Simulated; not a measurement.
Sg VI, 101 electrons, occupied as [Rn] 5f13 6d2 (not the ground configuration). Method: scalar-relativistic Kohn-Sham, PBE, spin-polarised, spherical densities, finite nucleus; open shells are filled with parallel spins first (spin-orbit coupling, left out, can overturn this in heavy ions); Fermi nuclear charge, rms radius 5.97 fm (estimated from 0.836 A^(1/3) + 0.57 fm); computed with a radial shooting solver on a logarithmic mesh with Libxc functionals.

X-ray form factor f0, the Fourier transform of the density (f0(0) = 101):

sin(theta)/lambda (1/angstrom)  f0 (electrons)
0.05                                   100.223
0.1                                     97.998
0.15                                    94.613
0.2                                     90.445
0.25                                    85.871
0.3                                     81.203
0.4                                     72.372
0.5                                     64.774
0.6                                     58.458
0.8                                     48.794
1                                       41.802
1.25                                    35.365
1.5                                     30.369
2                                       22.535

Time and hardware: the calculation behind this needed 0.38 s of wall time on one thread (processor not recorded).
